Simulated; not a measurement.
trans-[Co(CN)2(NH3)4]+ (C2H12CoN6⁺), relaxed as a singlet with RKS r2SCAN-D4/def2-SVP, starting from the GFN2-xTB geometry. Force threshold 0.03 eV/Å.

The restricted singlet is unstable towards broken spin symmetry in Hartree–Fock (as tested in another run); at r2SCAN-D4/def2-SVP this wasn't settled.

Start:

```xyz
21

Co   -0.001   -0.001    0.000
C    -0.098    0.312    1.873
N    -0.152    0.511    3.001
C     0.099   -0.311   -1.874
N     0.161   -0.503   -3.003
N     0.621    1.918   -0.270
H     1.189    2.024   -1.112
H     1.172    2.253    0.523
H    -0.152    2.577   -0.366
N    -0.623   -1.914    0.294
H    -1.065   -2.306   -0.539
H    -1.291   -1.984    1.064
H     0.140   -2.549    0.534
N    -1.934    0.595   -0.214
H    -2.229    1.218    0.540
H    -2.594   -0.184   -0.211
H    -2.087    1.082   -1.099
N     1.934   -0.601    0.190
H     2.177   -1.322   -0.492
H     2.131   -0.972    1.121
H     2.602    0.156    0.042
```

```json
{"step": "1", "energy (eV)": "-48813.7276", "largest force component (eV/Å)": "2.903", "SCF passes": "22"}
{"step": "2", "energy (eV)": "-48813.8575", "largest force component (eV/Å)": "0.326", "SCF passes": "23"}
{"step": "3", "energy (eV)": "-48813.8717", "largest force component (eV/Å)": "0.072", "SCF passes": "22"}
{"step": "4", "energy (eV)": "-48813.8724", "largest force component (eV/Å)": "0.029", "SCF passes": "24"}
```

Force components are those of the run's own axes.

End:

Cartesian coordinates in Å:
```
Co -0.001 0.000 0.000
C -0.100 0.310 1.876
N -0.157 0.509 3.027
C 0.100 -0.310 -1.876
N 0.163 -0.505 -3.028
N 0.607 1.863 -0.267
H 1.158 1.968 -1.124
H 1.161 2.198 0.528
H -0.166 2.529 -0.352
N -0.608 -1.861 0.282
H -1.042 -2.254 -0.559
H -1.271 -1.930 1.061
H 0.154 -2.499 0.526
N -1.879 0.582 -0.205
H -2.175 1.199 0.559
H -2.543 -0.197 -0.206
H -2.033 1.063 -1.097
N 1.879 -0.586 0.190
H 2.122 -1.308 -0.495
H 2.077 -0.940 1.131
H 2.553 0.169 0.032
```

By distances, no bond broke or formed. The bond that changes most is Co1–N14, from 2.03 to 1.98 Å (atoms count from 1).

No frequencies were taken in this run, so the end may be a saddle point.

Run time 24 s (4 threads of Arm Neoverse V2 on a shared host).
